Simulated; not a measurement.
Reactions of C$_{2}$H$_{5}$NOZn (`[CH3][Zn][O]C=N`).

Isolated molecules relaxed with PBE0-D4/def2-TZVP; ΔE leaves out vibrations. CCSD(T)/CBS adds triple-zeta CCSD(T) − MP2 to the extrapolated MP2 energy (def2 sets, frozen cores). This one scheme is used for every species. Functionals use def2-TZVPP. For Ge outer-core shells are correlated without core-valence functions, which leaves a few kJ/mol of doubt a bond. Scalar relativity is left out up to krypton. One conformer a species, not always the lowest.

| reaction | RPA@PBE/def2-TZVPP (kJ/mol) | LDA (SPW92) (kJ/mol) | CCSD(T)/CBS(def2) (kJ/mol) |
| --- | --- | --- | --- |
| `[CH3][Zn][O]C=N` + H₂ → `[CH3][ZnH]` + `N=CO` | 31 | 20 | 36 |
| `[CH3][Zn][O]C=N` + `C#CO` → `C#C[O][Zn][CH3]` + `N=CO` | -37 | -37 | -37 |
| `[CH3][Zn][O]C=N` + `CNC` → `[CH3][Zn][N](C)C` + `N=CO` | 40 | 25 | 41 |
| `[CH3][Zn][O]C=N` + `[SiH3]N[SiH3]` → `[CH3][Zn][N]([SiH3])[SiH3]` + `N=CO` | -4 | -7 | -4 |
| `[CH3][Zn][O]C=N` + `C[CH2][GeH3]` → `[CH3][Zn][CH2][CH2][GeH3]` + `N=CO` | 77 | 62 | 78 |

Largest T1 diagnostic: 0.016, for `[CH3][Zn][O]C=N`.

Wall times of runs on species here: PBE0-D4/def2-TZVP vibrational analysis (12 runs), 0.15 s to 3.3 min each. They ran on 2 to 4 threads of AMD EPYC 7R13 or Arm Neoverse V2 (where recorded), plus one NVIDIA H100 GPU for 4 of the runs. Some shared hosts and GPUs; development build.
